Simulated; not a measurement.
Values are calculated unless marked as measured or tabulated.
All-electron atom: Tc3+ in [Ar] 3d10 4s1 4p6 4d4 5s1 (not the ground configuration). Code: a radial shooting solver on a logarithmic mesh with Libxc functionals. Model: Dirac Kohn-Sham, PBEsol, spin-unpolarised, spherical densities, finite nucleus; open shells are shared between the two j in proportion to 2j + 1; Fermi nuclear charge, rms radius 4.4112 fm.

Normalised radial functions P(r) = r R(r) (large component), r in bohr:

```
   r/bohr * 4p3/2 (the largest magnitude, 1.06, reaches the edge; | marks zero)
 0.001169                             *
 0.001786                             *
 0.002752                             *
 0.004205                             *
 0.006477                             *
 0.009897                             |*
  0.01524                             | *
   0.0233                             |  *
   0.0356                             |     *
  0.05483                             |       *
  0.08378                             |        *
   0.1291                             |    *
   0.1972                      *      |
   0.3038              *              |
   0.4642                        *    |
   0.7093                             |                 *
    1.093                             |                          *
    1.669                             |              *
    2.572                             |  *
    3.929                             *
    6.053                             *
    9.249                             *
```

4p3/2: eigenvalue -80.722 eV, 2 radial nodes at r = 0.157, 0.508 bohr, <r> = 1.15 bohr, 90 % of the charge inside 1.68 bohr.

Timing: the calculation behind this took 0.11 s of wall time on one thread of Arm Neoverse V2. The host was shared with other jobs.
